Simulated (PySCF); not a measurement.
PySCF job for germylsilane anion (GeH₆Si), SMILES [GeH3][SiH3] (connectivity only; charge and spin as stated), charge -1, multiplicity 2, PBE/def2-TZVPD. Geometry: PBE0-D3(BJ)/def2-SVPD. The spin state was assumed, not searched.

```python
import numpy as np
from pyscf import gto, scf, dft, lo
from pyscf.data import radii
from pyscf.prop.polarizability import uks as pol

mol = gto.M(
    atom='''
    Si   -1.76232249   -0.03078609    0.00000000
    Ge    0.85040199    0.01012552   -0.00000000
    H    -2.03974150    0.87738550    1.18478597
    H    -3.09102385   -0.85808740   -0.00000001
    H    -2.03974149    0.87738551   -1.18478596
    H     2.11713872    1.02721999    0.00000001
    H     1.25650965   -0.90845754   -1.21115601
    H     1.25650966   -0.90845755    1.21115601
    ''',
    basis='def2-TZVPD',
    charge=-1,
    spin=1,
    max_memory=1600,
    verbose=4,
)
mf = dft.UKS(mol, xc='pbe').density_fit(auxbasis='def2-universal-jkfit')
mf.grids.level = 3
mf.conv_tol = 1e-10
mf.max_cycle = 100
mf.kernel()
fine, coarse = mf.grids, dft.Grids(mol).set(level=1).build(with_non0tab=True)
for _ in range(3):  # follow internal instabilities
    mf.grids = coarse
    mo, _, stable, _ = mf.stability(return_status=True, nroots=4)
    mf.grids = fine
    if stable:
        break
    mf.kernel(mf.make_rdm1(mo, mf.mo_occ))
mf.analyze()

# [left out here: the lines that compute and print the populations, bond orders, multipoles, ESP charges and polarizability]
```

It prints:

```
PySCF version 2.14.0

[INPUT] verbose = 4
[INPUT] num. atoms = 8
[INPUT] num. electrons = 53
[INPUT] charge = -1
[INPUT] spin (= nelec alpha-beta = 2S) = 1
[INPUT] symmetry False subgroup None
[INPUT] Mole.unit = angstrom
[INPUT] Symbol           X                Y                Z      unit          X                Y                Z       unit  Magmom
[INPUT]  1 Si    -1.762322490000  -0.030786090000   0.000000000000 AA   -3.330306849262  -0.058177278546   0.000000000000 Bohr   0.0
[INPUT]  2 Ge     0.850401990000   0.010125520000   0.000000000000 AA    1.607026856885   0.019134459669   0.000000000000 Bohr   0.0
[INPUT]  3 H     -2.039741500000   0.877385500000   1.184785970000 AA   -3.854552799910   1.658018300665   2.238920999527 Bohr   0.0
[INPUT]  4 H     -3.091023850000  -0.858087400000  -0.000000010000 AA   -5.841188520999  -1.621550176940  -0.000000018897 Bohr   0.0
[INPUT]  5 H     -2.039741490000   0.877385510000  -1.184785960000 AA   -3.854552781012   1.658018319562  -2.238920980630 Bohr   0.0
[INPUT]  6 H      2.117138720000   1.027219990000   0.000000010000 AA    4.000812348512   1.941164450778   0.000000018897 Bohr   0.0
[INPUT]  7 H      1.256509650000  -0.908457540000  -1.211156010000 AA    2.374459111373  -1.716735946396  -2.288753153021 Bohr   0.0
[INPUT]  8 H      1.256509660000  -0.908457550000   1.211156010000 AA    2.374459130270  -1.716735965293   2.288753153021 Bohr   0.0

nuclear repulsion = 160.470571543153
number of shells = 63
number of NR pGTOs = 241
number of NR cGTOs = 151
basis = def2-TZVPD
ecp = {}


******** <class 'pyscf.df.df_jk.DFUKS'> ********
method = DFUKS
initial guess = minao
damping factor = 0
level_shift factor = 0
DIIS = <class 'pyscf.scf.diis.CDIIS'>
diis_start_cycle = 1
diis_space = 8
diis_damp = 0
SCF conv_tol = 1e-10
SCF conv_tol_grad = None
SCF max_cycles = 100
direct_scf = False
number electrons alpha = 27  beta = 26
XC library pyscf.dft.libxc version 7.1.2
[...]
spin_pop of  2 H 3s        0.00008
spin_pop of  2 H 2px       0.00010
spin_pop of  2 H 2py       0.00063
spin_pop of  2 H 2pz       0.00021
spin_pop of  2 H 3px       0.00012
spin_pop of  2 H 3py       0.00014
spin_pop of  2 H 3pz      -0.00006
spin_pop of  3 H 1s        0.11500
spin_pop of  3 H 2s        0.00327
spin_pop of  3 H 3s        0.00188
spin_pop of  3 H 2px       0.00118
spin_pop of  3 H 2py       0.00042
spin_pop of  3 H 2pz       0.00000
spin_pop of  3 H 3px       0.00530
spin_pop of  3 H 3py      -0.00010
spin_pop of  3 H 3pz       0.00001
spin_pop of  4 H 1s       -0.01315
spin_pop of  4 H 2s        0.00023
spin_pop of  4 H 3s        0.00008
spin_pop of  4 H 2px       0.00010
spin_pop of  4 H 2py       0.00063
spin_pop of  4 H 2pz       0.00021
spin_pop of  4 H 3px       0.00012
spin_pop of  4 H 3py       0.00014
spin_pop of  4 H 3pz      -0.00006
spin_pop of  5 H 1s        0.13384
spin_pop of  5 H 2s        0.00521
spin_pop of  5 H 3s        0.00116
spin_pop of  5 H 2px       0.00254
spin_pop of  5 H 2py       0.00002
spin_pop of  5 H 2pz       0.00000
spin_pop of  5 H 3px       0.00598
spin_pop of  5 H 3py       0.00031
spin_pop of  5 H 3pz       0.00000
spin_pop of  6 H 1s       -0.00835
spin_pop of  6 H 2s        0.00082
spin_pop of  6 H 3s       -0.00001
spin_pop of  6 H 2px       0.00010
spin_pop of  6 H 2py       0.00047
spin_pop of  6 H 2pz       0.00022
spin_pop of  6 H 3px       0.00008
spin_pop of  6 H 3py       0.00015
spin_pop of  6 H 3pz      -0.00004
spin_pop of  7 H 1s       -0.00835
spin_pop of  7 H 2s        0.00082
spin_pop of  7 H 3s       -0.00001
spin_pop of  7 H 2px       0.00010
spin_pop of  7 H 2py       0.00047
spin_pop of  7 H 2pz       0.00022
spin_pop of  7 H 3px       0.00008
spin_pop of  7 H 3py       0.00015
spin_pop of  7 H 3pz      -0.00004
 ** Mulliken Spin Density (per atom)  **
spin density of  0 Si =      0.44467
spin density of  1 Ge =      0.31587
spin density of  2 H =     -0.01171
spin density of  3 H =      0.12695
spin density of  4 H =     -0.01171
spin density of  5 H =      0.14907
spin density of  6 H =     -0.00657
spin density of  7 H =     -0.00657
 ** Mulliken pop alpha/beta on meta-lowdin orthogonal AOs **
 ** Mulliken pop       alpha | beta **
pop of  0 Si 1s        0.99999 | 0.99999
pop of  0 Si 2s        0.99979 | 0.99979
pop of  0 Si 3s        0.69268 | 0.57355
pop of  0 Si 4s        0.00119 | 0.00090
pop of  0 Si 5s        0.00380 | 0.00029
pop of  0 Si 6s        0.00223 | 0.00013
pop of  0 Si 2px       0.99990 | 0.99989
pop of  0 Si 2py       0.99989 | 0.99989
pop of  0 Si 2pz       0.99989 | 0.99989
pop of  0 Si 3px       0.51875 | 0.43986
pop of  0 Si 3py       0.59267 | 0.39019
pop of  0 Si 3pz       0.42487 | 0.40505
pop of  0 Si 4px       0.00413 | 0.00090
pop of  0 Si 4py       0.00568 | 0.00071
pop of  0 Si 4pz       0.00120 | 0.00122
pop of  0 Si 5px       0.00053 | 0.00016
pop of  0 Si 5py       0.00046 | 0.00062
pop of  0 Si 5pz       0.00045 | 0.00054
pop of  0 Si 6px       0.00006 | 0.00002
pop of  0 Si 6py       0.00004 | 0.00005
pop of  0 Si 6pz       0.00004 | 0.00005
pop of  0 Si 3dxy      0.00416 | 0.00205
pop of  0 Si 3dyz      0.00308 | 0.00378
pop of  0 Si 3dz^2     0.00249 | 0.00112
pop of  0 Si 3dxz      0.00037 | 0.00049
pop of  0 Si 3dx2-y2    0.00402 | 0.00200
pop of  0 Si 4dxy      0.00063 | 0.00026
pop of  0 Si 4dyz      0.00032 | 0.00037
pop of  0 Si 4dz^2     0.00042 | 0.00032
pop of  0 Si 4dxz      0.00008 | 0.00009
pop of  0 Si 4dx2-y2    0.00097 | 0.00039
pop of  0 Si 5dxy      0.00139 | 0.00039
pop of  0 Si 5dyz      0.00041 | 0.00046
pop of  0 Si 5dz^2     0.00143 | 0.00031
pop of  0 Si 5dxz      0.00008 | 0.00009
pop of  0 Si 5dx2-y2    0.00244 | 0.00017
pop of  0 Si 4f-3      0.00042 | 0.00015
pop of  0 Si 4f-2      0.00002 | 0.00007
pop of  0 Si 4f-1      0.00027 | 0.00036
pop of  0 Si 4f+0      0.00000 | 0.00001
pop of  0 Si 4f+1      0.00014 | 0.00012
pop of  0 Si 4f+2      0.00006 | 0.00012
pop of  0 Si 4f+3      0.00019 | 0.00020
pop of  1 Ge 1s        0.99999 | 0.99999
pop of  1 Ge 2s        0.99983 | 0.99982
pop of  1 Ge 3s        0.99946 | 0.99946
pop of  1 Ge 4s        0.73864 | 0.62806
pop of  1 Ge 5s        0.00344 | 0.00090
pop of  1 Ge 6s        0.00550 | 0.00069
pop of  1 Ge 7s        0.00657 | 0.00037
pop of  1 Ge 2px       0.99997 | 0.99997
pop of  1 Ge 2py       0.99997 | 0.99997
pop of  1 Ge 2pz       0.99997 | 0.99997
pop of  1 Ge 3px       0.99990 | 0.99990
pop of  1 Ge 3py       0.99991 | 0.99991
pop of  1 Ge 3pz       0.99990 | 0.99990
pop of  1 Ge 4px       0.52184 | 0.45820
pop of  1 Ge 4py       0.52632 | 0.42048
pop of  1 Ge 4pz       0.43103 | 0.41913
pop of  1 Ge 5px       0.00313 | 0.00092
pop of  1 Ge 5py       0.00242 | 0.00082
pop of  1 Ge 5pz       0.00113 | 0.00113
pop of  1 Ge 6px       0.00031 | 0.00006
pop of  1 Ge 6py       0.00014 | 0.00011
pop of  1 Ge 6pz       0.00006 | 0.00007
pop of  1 Ge 3dxy      0.99943 | 0.99944
pop of  1 Ge 3dyz      0.99926 | 0.99934
pop of  1 Ge 3dz^2     0.99942 | 0.99943
pop of  1 Ge 3dxz      0.99948 | 0.99952
pop of  1 Ge 3dx2-y2    0.99949 | 0.99952
pop of  1 Ge 4dxy      0.00176 | 0.00108
pop of  1 Ge 4dyz      0.00131 | 0.00149
pop of  1 Ge 4dz^2     0.00079 | 0.00060
pop of  1 Ge 4dxz      0.00047 | 0.00051
pop of  1 Ge 4dx2-y2    0.00063 | 0.00067
pop of  1 Ge 5dxy      0.00174 | 0.00050
pop of  1 Ge 5dyz      0.00046 | 0.00054
pop of  1 Ge 5dz^2     0.00043 | 0.00017
pop of  1 Ge 5dxz      0.00020 | 0.00022
pop of  1 Ge 5dx2-y2    0.00051 | 0.00027
pop of  1 Ge 6dxy      0.00048 | 0.00020
pop of  1 Ge 6dyz      0.00010 | 0.00010
pop of  1 Ge 6dz^2     0.00010 | 0.00009
pop of  1 Ge 6dxz      0.00008 | 0.00009
pop of  1 Ge 6dx2-y2    0.00008 | 0.00009
pop of  1 Ge 7dxy      0.00157 | 0.00013
pop of  1 Ge 7dyz      0.00011 | 0.00012
pop of  1 Ge 7dz^2     0.00105 | 0.00005
pop of  1 Ge 7dxz      0.00007 | 0.00007
pop of  1 Ge 7dx2-y2    0.00122 | 0.00007
pop of  1 Ge 4f-3      0.00032 | 0.00011
pop of  1 Ge 4f-2      0.00002 | 0.00002
pop of  1 Ge 4f-1      0.00027 | 0.00030
pop of  1 Ge 4f+0      0.00000 | 0.00000
pop of  1 Ge 4f+1      0.00008 | 0.00012
pop of  1 Ge 4f+2      0.00001 | 0.00001
pop of  1 Ge 4f+3      0.00039 | 0.00022
pop of  2 H 1s        0.54662 | 0.55977
pop of  2 H 2s        0.00105 | 0.00082
pop of  2 H 3s        0.00045 | 0.00037
pop of  2 H 2px       0.00014 | 0.00004
pop of  2 H 2py       0.00087 | 0.00023
pop of  2 H 2pz       0.00053 | 0.00032
pop of  2 H 3px       0.00025 | 0.00013
pop of  2 H 3py       0.00055 | 0.00042
pop of  2 H 3pz       0.00040 | 0.00046
pop of  3 H 1s        0.62811 | 0.51311
pop of  3 H 2s        0.00381 | 0.00053
pop of  3 H 3s        0.00223 | 0.00036
pop of  3 H 2px       0.00171 | 0.00053
pop of  3 H 2py       0.00046 | 0.00004
pop of  3 H 2pz       0.00001 | 0.00001
pop of  3 H 3px       0.00585 | 0.00054
pop of  3 H 3py       0.00010 | 0.00021
pop of  3 H 3pz       0.00008 | 0.00008
pop of  4 H 1s        0.54662 | 0.55977
pop of  4 H 2s        0.00105 | 0.00082
pop of  4 H 3s        0.00045 | 0.00037
pop of  4 H 2px       0.00014 | 0.00004
pop of  4 H 2py       0.00087 | 0.00023
pop of  4 H 2pz       0.00053 | 0.00032
pop of  4 H 3px       0.00025 | 0.00013
pop of  4 H 3py       0.00055 | 0.00042
pop of  4 H 3pz       0.00040 | 0.00046
pop of  5 H 1s        0.62800 | 0.49415
pop of  5 H 2s        0.00578 | 0.00057
pop of  5 H 3s        0.00137 | 0.00021
pop of  5 H 2px       0.00280 | 0.00026
pop of  5 H 2py       0.00007 | 0.00004
pop of  5 H 2pz       0.00003 | 0.00002
pop of  5 H 3px       0.00642 | 0.00044
pop of  5 H 3py       0.00058 | 0.00027
pop of  5 H 3pz       0.00006 | 0.00005
pop of  6 H 1s        0.53994 | 0.54829
pop of  6 H 2s        0.00166 | 0.00085
pop of  6 H 3s        0.00025 | 0.00027
pop of  6 H 2px       0.00018 | 0.00008
pop of  6 H 2py       0.00063 | 0.00016
pop of  6 H 2pz       0.00036 | 0.00014
pop of  6 H 3px       0.00024 | 0.00016
pop of  6 H 3py       0.00051 | 0.00036
pop of  6 H 3pz       0.00041 | 0.00045
pop of  7 H 1s        0.53994 | 0.54829
pop of  7 H 2s        0.00166 | 0.00085
pop of  7 H 3s        0.00025 | 0.00027
pop of  7 H 2px       0.00018 | 0.00008
pop of  7 H 2py       0.00063 | 0.00016
pop of  7 H 2pz       0.00036 | 0.00014
pop of  7 H 3px       0.00024 | 0.00016
pop of  7 H 3py       0.00051 | 0.00036
pop of  7 H 3pz       0.00041 | 0.00045
In total            27.00000 | 26.00000
 [note: PySCF takes these on meta-Lowdin orbitals]
 ** Mulliken atomic charges   ( Nelec_alpha | Nelec_beta ) **
charge of  0Si =     -0.09865  (     7.27166      6.82699 )
charge of  1Ge =     -0.18572  (    16.25080     15.93493 )
charge of  2H =     -0.11342  (     0.55085      0.56256 )
charge of  3H =     -0.15776  (     0.64236      0.51541 )
charge of  4H =     -0.11342  (     0.55085      0.56256 )
charge of  5H =     -0.14112  (     0.64509      0.49602 )
charge of  6H =     -0.09496  (     0.54419      0.55076 )
charge of  7H =     -0.09496  (     0.54419      0.55076 )

WARN: System has nonzero charge -1; the dipole moment is origin-dependent.
Location of origin: [0. 0. 0.]

Dipole moment(X, Y, Z, Debye):  1.89985,  0.09721, -0.00000
Mulliken charges [-0.3944 -0.668  -0.0288 -0.0626 -0.0288  0.0547  0.064   0.064 ] spin [ 0.4509  0.3197 -0.0113  0.1206 -0.0113  0.1432 -0.006  -0.006 ]
lowdin charges [ 0.0855  0.269  -0.2021 -0.2318 -0.2021 -0.2552 -0.2316 -0.2316] spin [0.3719 0.2968 0.0127 0.135  0.0127 0.1404 0.0153 0.0153]
meta_lowdin charges [-0.0986 -0.1857 -0.1134 -0.1578 -0.1134 -0.1411 -0.095  -0.095 ] spin [ 0.4447  0.3159 -0.0117  0.1269 -0.0117  0.1491 -0.0066 -0.0066]
bond order Si1-Ge2: Mayer 1.206, Wiberg (Lowdin) 1.075
bond order Si1-H3: Mayer 0.984, Wiberg (Lowdin) 1.038
bond order Ge2-H3: Mayer 0.021, Wiberg (Lowdin) 0.149
bond order Si1-H4: Mayer 0.838, Wiberg (Lowdin) 1.078
bond order Ge2-H4: Mayer 0.046, Wiberg (Lowdin) 0.107
bond order H3-H4: Mayer 0.025, Wiberg (Lowdin) 0.158
bond order Si1-H5: Mayer 0.984, Wiberg (Lowdin) 1.038
bond order Ge2-H5: Mayer 0.021, Wiberg (Lowdin) 0.149
bond order H3-H5: Mayer 0.018, Wiberg (Lowdin) 0.147
bond order H4-H5: Mayer 0.025, Wiberg (Lowdin) 0.158
bond order Si1-H6: Mayer 0.054, Wiberg (Lowdin) 0.136
bond order Ge2-H6: Mayer 0.964, Wiberg (Lowdin) 1.057
bond order Si1-H7: Mayer 0.039, Wiberg (Lowdin) 0.157
bond order Ge2-H7: Mayer 0.975, Wiberg (Lowdin) 1.032
bond order H6-H7: Mayer 0.010, Wiberg (Lowdin) 0.158
bond order Si1-H8: Mayer 0.039, Wiberg (Lowdin) 0.157
bond order Ge2-H8: Mayer 0.975, Wiberg (Lowdin) 1.032
bond order H6-H8: Mayer 0.010, Wiberg (Lowdin) 0.158
bond order H7-H8: Mayer 0.014, Wiberg (Lowdin) 0.158
dipole / D [ 1.8999  0.0972 -0.    ] traceless quadrupole (Buckingham) / D A [[-21.662   -0.794   -0.    ]
 [ -0.794    9.4208   0.    ]
 [ -0.       0.      12.2413]]
ESP charges [-0.0509  0.1264 -0.1268 -0.2171 -0.1268 -0.2547 -0.1751 -0.1751]
Isotropic polarizability 131.774500138
Polarizability anisotropy 113.709628191
```

Self-consistency was reached. The highest occupied (alpha) orbital lies at +0.052 hartree, so with PBE the extra electron is not bound and is held in by the finite basis. The polarizability (in bohr³), and to a lesser degree the multipoles and populations, therefore depend on how diffuse the basis is.
